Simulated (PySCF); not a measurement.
## Spin states and ions at one geometry of Ac(OCH3)3

PySCF 2.14.0, RKS B3LYP, Ac Stuttgart RSC 1997 with ECP60, O def2-SVP, C def2-SVP, H def2-SVP; non-relativistic Hamiltonian with scalar-relativistic core potentials where named; density fitting; no spin-orbit coupling; singlets restricted, open shells unrestricted. The geometry is relaxed for charge 0, singlet, vacuum:

```xyz
16

Ac    0.0000    0.0000   -0.0067
O     2.2626    0.0026   -0.0003
C     3.6534   -0.0006    0.0062
H     4.0742    0.2948   -0.9772
H     4.0689    0.7063    0.7539
H     4.0695   -1.0016    0.2440
O    -1.1335    1.9582   -0.0003
C    -1.8262    3.1642    0.0062
H    -2.2923    3.3810   -0.9772
H    -2.6461    3.1706    0.7539
H    -1.1674    4.0251    0.2440
O    -1.1291   -1.9608   -0.0003
C    -1.8272   -3.1636    0.0062
H    -1.7818   -3.6757   -0.9772
H    -1.4228   -3.8769    0.7539
H    -2.9021   -3.0235    0.2440
```

Energies count from the relaxed state; an electron taken off or put on is at rest in vacuum. Charges and spins are Mulliken's.

```json
{"state": "charge 0, singlet, vacuum", "energy (eV)": "0.00", "spin squared": "0.00", "charge on Ac1 (e)": "1.13", "spin on Ac1 (e)": "0.00", "dipole about the centre of mass (D)": "0.04"}
{"state": "charge +1, doublet, vacuum", "energy (eV)": "8.27", "spin squared": "0.76", "charge on Ac1 (e)": "1.38", "spin on Ac1 (e)": "-0.09", "dipole about the centre of mass (D)": "0.18"}
```

Q: What does the state charge 0, triplet, vacuum give?

A: energy (eV) 3.90, spin squared 2.01, charge on Ac1 (e) 0.59, spin on Ac1 (e) 0.94, dipole about the centre of mass (D) 0.07.

With an electron taken off (doublet) the charges change, summed by element, by Ac +0.26 e, O +0.27 e, C -0.14 e, H +0.62 e. The vertical ionisation energy is 8.27 eV, against −ε(HOMO) = 6.54 eV of the relaxed state. The level lies 1.7 eV too high, as is usual for semilocal functionals and global hybrids, which keep a self-interaction error.

Open shells may have lower solutions than those found.

No frequency check is given that shows the relaxed geometry to be a minimum, and it was reached by following one of several unstable modes of a saddle point.

Timing: 4 timed runs behind this (inputs of 16 atoms) needed 13 to 58 s of wall time each, on 4 threads of Intel Xeon 6975P-C (Granite Rapids). The hosts were shared, so the times are rough.
